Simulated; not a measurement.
Species: SiBrCl, charge 0, singlet. Like other dihalosilylenes, it has a singlet ground state. SiBrCl (SMILES Br[Si]Cl).
B3LYP-D3(BJ)/def2-TZVP minimum from the program:
```
Si
Cl 1 2.0913
Br 1 2.2726 2 101.99
```
Charge 0, spin multiplicity 1.

Total energies in def2-TZVPP, 18 correlated electrons, 24 frozen orbitals. Open shells are spin-unrestricted; no spin-orbit coupling. Correlated methods leave the cores frozen (noble-gas shells, and filled d and f shells in the p block). No relativity. Spin-orbit terms, left out, vanish to first order in this closed-shell molecule. The restricted determinant of BrClSi (Cl[Si]Br, singlet) is unstable towards broken spin symmetry in at least one set run.

```tsv
method	program	energy (Eh)	minus CCSDT(Q) (mEh)
HF	unnamed code	-3320.93634	507.31
MP2	unnamed code	-3321.38043	63.22
CCSD	unnamed code	-3321.41824	25.41
CCSD(T)	unnamed code	-3321.44108	2.57
CCSDT(Q)	unnamed code	-3321.44365	0.00
```

Rough core times of the program's runs on a shared machine: CCSD(T) under 20 s, CCSDT(Q) 30 min.
